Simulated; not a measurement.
Basis-set extrapolation for C2H7BSi, SMILES `B1C[SiH2]C1` (PBE0-D4/def2-TZVP geometry, frozen core). Multiplicity 1, RHF reference.

|  | def2-TZVPP | def2-QZVPP |
| --- | --- | --- |
| HF | -393.453341 | -393.467234 |
| MP2 correlation | -0.570864 | -0.607511 |
| CCSD(T) correlation | -0.643206 | not run |

Energies in hartree. Use E(X) = E(∞) + A·exp(−7.88·√X) for Hartree–Fock and E(X) = E(∞) + B·X^(−2.97) for correlation, with X = 3 and 4, and add CCSD(T) minus MP2 of the smaller set to the MP2 limit.

What is the CCSD(T) energy at the basis-set limit?

HF limit: -393.467234 + (-0.013893) × 0.13774 = -393.46915. MP2 limit: -0.607511 + (-0.036647) × 0.74074 = -0.63466. Higher-order term: -0.643206 − (-0.570864) = -0.07234. Total: -394.17615 hartree, 209.0 kJ/mol below CCSD(T)/def2-TZVPP.

Wall times of runs on this molecule (11 atoms): PBE0-D4/def2-TZVPP single point, 6 s; CCSD(T)/def2-TZVPP single point, 9.8 min. They ran on 2 threads of Arm Neoverse V1. The hosts were shared, and the program was a development build.
